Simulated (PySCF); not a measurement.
C₁₂H₂₇P.
SMILES: `CC(C)(C)P(C(C)(C)C)C(C)(C)C`

Theory: PBE0-D3(BJ)/def2-SVP geometry optimisation, gas phase (PySCF 2.14.0).

Take the most abundant isotopes and a rigid rotor. 

Task: Give the principal moments of inertia and the rotational constants in cm⁻¹.

Result: Ia = 698.86, Ib = 699.44, Ic = 1049.46 u·Å²; 505379 MHz·u·Å²/I gives 723.1, 722.6 and 481.6 MHz, that is A = 0.02412, B = 0.02410, C = 0.01606 cm⁻¹.

Task: What kind of rotor is it?

Result: An oblate symmetric top, as the point group C3 requires two equal moments; Ray's κ = 0.995.

Task: Is it planar, by Δ = Ic − Ia − Ib?

Result: Not planar: Δ = Ic − Ia − Ib = -348.84 u·Å². For a rigid frame Δ = −2 Σ m c², so Σ m c² = 174.42 u·Å² lies off the ab plane: 51.56 from hydrogen and 122.86 from heavier atoms. The atom farthest from that plane is 2.17 Å away.

Task: Give the other two planar moments, Paa and Pbb, and the rms extents of the mass along the axes.

Result: Paa = Σ m a² = (Ib + Ic − Ia)/2 = 525.02 and Pbb = Σ m b² = (Ia + Ic − Ib)/2 = 524.44 u·Å². With the mass M = 202.19 u, the rms extents √(P/M) along a, b and c are 1.61, 1.61, 0.93 Å.

Task: Where do the R-branch lines fall?

Result: The dipole of 1.12 D lies along the symmetry axis, so ΔK = 0 and J+1 ← J falls at 2B(J+1) for every K: 1.45 GHz, 2.89 GHz, 4.34 GHz, 5.78 GHz, 7.23 GHz for J = 0 to 4.

PBE0-D3(BJ)/def2-SVP frequencies: not computed here. No vibrational averaging or centrifugal distortion is included, and the geometry carries the error of its method.

The values belong to the conformer `[CH3:1][C:2]([CH3:3])([CH3:4])[P:5]([C:6]([CH3:7])([CH3:8])[CH3:9])[C:10]([CH3:11])([CH3:12])[CH3:13]`: C1–C2–P5–C6 164°, C2–P5–C6–C7 163°, C2–P5–C10–C11 41°.

Run time: the PBE0-D3(BJ)/def2-SVP geometry optimisation behind this (40 atoms in its input) took 14 min of wall time on one thread of Arm Neoverse V1, with a peak memory of 1.8 GiB. The host was shared, so the time is rough.
